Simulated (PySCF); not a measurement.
Spinor energies of U⁷⁴⁺ (uranium, charge +74)

Start: [Ar]. Calculated with PySCF 2.14 in an even-tempered Gaussian basis (17 s from 9.9 bohr⁻², ratio 2.6; 15 p from 13 bohr⁻², ratio 2.6; 5 d from 13 bohr⁻², ratio 2.8; 3 f from 200 bohr⁻², ratio 2.8): generalised Hartree-Fock with the X2C-1e Hamiltonian and a Gaussian nucleus; spin-orbit coupling (SO) screened by Boettger's factors.

```json
{"spinor shell": "1s1/2", "electrons": "2", "ε, screened SO (eV)": "-122690.7", "weight of nominal j (screened SO)": "1.000", "rms radius, screened SO (bohr)": "0.0153"}
{"spinor shell": "2s1/2", "electrons": "2", "ε, screened SO (eV)": "-28140.2", "weight of nominal j (screened SO)": "1.000", "rms radius, screened SO (bohr)": "0.0613"}
{"spinor shell": "2p1/2", "electrons": "2", "ε, screened SO (eV)": "-27389.6", "weight of nominal j (screened SO)": "1.000", "rms radius, screened SO (bohr)": "0.0513"}
{"spinor shell": "2p3/2", "electrons": "4", "ε, screened SO (eV)": "-23500.6", "weight of nominal j (screened SO)": "1.000", "rms radius, screened SO (bohr)": "0.0605"}
{"spinor shell": "3s1/2", "electrons": "2", "ε, screened SO (eV)": "-11059.8", "weight of nominal j (screened SO)": "1.000", "rms radius, screened SO (bohr)": "0.149"}
{"spinor shell": "3p1/2", "electrons": "2", "ε, screened SO (eV)": "-10752.8", "weight of nominal j (screened SO)": "1.000", "rms radius, screened SO (bohr)": "0.141"}
{"spinor shell": "3p3/2", "electrons": "4", "ε, screened SO (eV)": "-9720.8", "weight of nominal j (screened SO)": "1.000", "rms radius, screened SO (bohr)": "0.156"}
```

```tsv
quantity	screened SO
E (hartree)	-21354.50613
M_J	0
⟨J²⟩	0.000
⟨L²⟩	0.155
⟨S²⟩	0.155
```

Breit and QED terms are absent; they matter most for the inner s and p1/2 levels.

Densities and radii are taken from the X2C orbitals without a picture-change correction, which distorts them close to the nucleus.
